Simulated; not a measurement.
Values are calculated unless marked as measured or tabulated.
Species: Mo4+. Configuration: [Kr] 4d2.

Level of theory: scalar-relativistic Kohn-Sham, MS2 meta-GGA, spin-polarised, spherical densities, finite nucleus; open shells are filled with parallel spins first (spin-orbit coupling, left out, can overturn this in heavy ions); meta-GGA in the generalised Kohn-Sham scheme; Fermi nuclear charge, rms radius 4.4091 fm (a radial shooting solver on a logarithmic mesh with Libxc functionals).

Energy parts (hartree):
| part | energy |
|---|---|
| total | -4045.35375 |
| kinetic | 4171.36930 |
| electron-nucleus | -9681.83090 |
| Hartree | 1587.09562 |
| exchange-correlation | -121.98777 |

Orbitals (lengths in bohr, moments of r in powers of bohr; r(max) is where P^2 peaks):
orbital  occ.  eigenvalue (hartree)   r(max)     <r^2>
1s up       1             -731.1991  0.02287  0.001667
1s down     1             -731.1991  0.02287  0.001667
2s up       1             -105.0705   0.1294   0.02777
2s down     1             -105.0627   0.1294   0.02777
2p up       3             -93.95532   0.1037   0.02192
2p down     3             -93.94850   0.1037   0.02192
3s up       1             -19.52860   0.3827    0.2090
3s down     1             -19.52582   0.3828    0.2090
3p up       3             -15.85336   0.3769    0.2148
3p down     3             -15.84791   0.3770    0.2147
3d up       5              -9.94339   0.3232    0.2072
3d down     5              -9.93135   0.3233    0.2069
4s up       1              -4.17111   0.9876     1.345
4s down     1              -4.11267   0.9844     1.337
4p up       3              -3.17156    1.063     1.623
4p down     3              -3.10115    1.056     1.610
4d up       2              -1.72494    1.267     2.654
4d down     0              -1.63171    1.254     2.670

The highest occupied level is 4d up at -46.938 eV. The electron density at the nucleus is 9.268e+04 e/bohr^3 (large components only). For comparison, the ionisation energy in NIST's Atomic Spectra Database is 54.42 eV (semi-empirical). In exact Kohn-Sham theory the highest level is minus the ionisation energy, but local and semilocal functionals leave it too shallow, through self-interaction and a potential that decays too fast; potentials with the right tail come closer.

Cost: the calculation behind this took 0.18 s (wall time) on one thread (processor not recorded).
